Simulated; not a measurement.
Reactions of C₃H₆AlN (`CC1=[C]([AlH2])N1`).

Calculated with an electronic-structure code (gas phase, PBE0-D4/def2-TZVP geometries, no zero-point term in ΔE). CCSD(T)/CBS is the MP2 limit (def2-TZVPP, def2-QZVPP) plus CCSD(T) − MP2 in def2-TZVPP, frozen cores. This one scheme is used for every species. Functionals use def2-TZVPP. Each species was taken in one conformer, which may not be the lowest. Close contacts that the SMILES don't draw, and that count in the energies: S···Al 2.54 Å in `[AlH2][O]CS`.

```
                                                               reaction  PBE-D4 (kJ/mol)  CCSD(T)/CBS(def2) (kJ/mol)
`CC1=[C]([AlH2])N1` + `O[SiH](O)CF` → `O[SiH]([AlH2])CF` + `CC1=C(O)N1`              219                         260
                `CC1=[C]([AlH2])N1` + `OCS` → `[AlH2][O]CS` + `CC1=CN1`             -101                        -104
     `CC1=[C]([AlH2])N1` + `N[SiH2]F` → `F[SiH2][NH][AlH2]` + `CC1=CN1`              -32                         -45
            `CC1=[C]([AlH2])N1` + `C=NO` → `C=[N][AlH2]` + `CC1=C(O)N1`             -115                        -123
              `CC1=[C]([AlH2])N1` + `CCCS` → `CCC[S][AlH2]` + `CC1=CN1`              -50                         -56
            `CC1=[C]([AlH2])N1` + `N=C=O` → `O=C=[N][AlH2]` + `CC1=CN1`              -71                         -89
    `CC1=[C]([AlH2])N1` + `OP[SiH3]` → `O[P]([AlH2])[SiH3]` + `CC1=CN1`               13                          17
  `CC1=[C]([AlH2])N1` + `BC1(O)CC1` → `B[C]1([AlH2])CC1` + `CC1=C(O)N1`               48                          43
```

Largest T1 diagnostic: 0.018, for `N=C=O`.

Wall-clock times of runs on species here (4 to 14 atoms): PBE-D4/def2-TZVPP single point (19 runs), 0.65 to 11 s each on 2 to 4 threads; CCSD(T)/def2-TZVPP single point (19 runs), 1.9 s to 15 min each on 2 to 4 threads, plus one NVIDIA H100 GPU for one of the runs. They ran on various AMD EPYC, Arm Neoverse and Intel Xeon processors (where recorded). Some hosts and some GPUs were shared, and the program was a development build.
